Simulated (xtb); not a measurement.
Te(F)(Et) (C₂H₅FTe), SMILES CC[Te]F. All values are semi-empirical tight-binding results from xtb (GFN2-xTB unless named), good for trends rather than for accurate numbers. Geometry optimised at GFN2-xTB. Other conformers were not sampled.

Computed properties:
* **orbital gap**: 3.12 eV
* **zero-point energy**: 41.2 kcal/mol
* **G − E(el) at 298.15 K (modified RRHO)**: 21.6 kcal/mol
* **static polarisability (D4 model)**: 66.8 bohr³
* **solvation energy, GFN2-xTB/ALPB(water)**: -3.9 kcal/mol
* **solvation energy, GFN2-xTB/ALPB(toluene)**: -4.6 kcal/mol
